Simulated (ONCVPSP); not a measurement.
# plutonium (Pu), ONCV: configuration errors across variants

plutonium, optimised norm-conserving Vanderbilt (ONCV), made with ONCVPSP 4.0.1 (LDA (Perdew-Zunger), scalar-relativistic). Core [Xe] 4f14, reference 5d10 5f6 6s2 6p6 7s2. Waves: 6s+7s: rc 2.05 bohr, ncon 3, nbas 6, qcut 6.1 1/bohr, 2 projectors; 6p: rc 1.90 bohr, ncon 4, nbas 8, qcut 4.1 1/bohr, 3 projectors, debl 1.4 Ha; 5d: rc 1.15 bohr, ncon 4, nbas 9, qcut 13.9 1/bohr, 2 projectors, debl 2.8 Ha; 5f: rc 1.95 bohr, ncon 4, nbas 8, qcut 9.5 1/bohr, 1 projector. Local part: polynomial inside 0.90 bohr (lpopt 5, dvloc0 0 Ha). Core correction: none.

In the d channel the program set the typed energies aside and used -3.896, 0.250 Ha.

All-electron excitation energies from the reference (eV): (1) 5d10 5f6 6s2 6p6 7s1 6.577; (2) 5d10 5f6 6s2 6p6 7s0 18.560; (3) 5d10 5f6 6s2 6p6 7s0 7p2 6.530.

1 further variants failed, have other tests or too few solved ones, and are left out.

A true bound ghost makes a file unfit for plane-wave use even where its test errors are small: the radial tests pick states by their node count and pass the ghost by.

Errors AE − PS in meV (a dash: test not solved or not reliable):

```tsv
change	(1)	(2)	(3)	bound ghosts	GHOST(+) flags above zero
base	-4.2	-11	-4.0	s, p	s, f
d: qcut 8.9	-4.2	-11	-4.0	s, p	s, f
d: qcut 12.7	-4.2	-11	-4.0	s, p	s, f
d: qcut 14.8	-4.2	-11	-4.0	s, p	s, f
d: qcut 16.1	-4.2	-11	-4.0	s, p	s, f
d: qcut 18.9	-4.2	-11	-4.0	s, p	s, f
```

Q: Give the same row for: d: qcut 10.4.

A: -4.2, -11, -4.0; bound ghosts: s, p; GHOST(+) flags above zero: s, f.

Run times: 7 timed runs behind this took 7.3 to 7.6 s of wall time each (median 7.5 s), on one thread (processor not recorded).
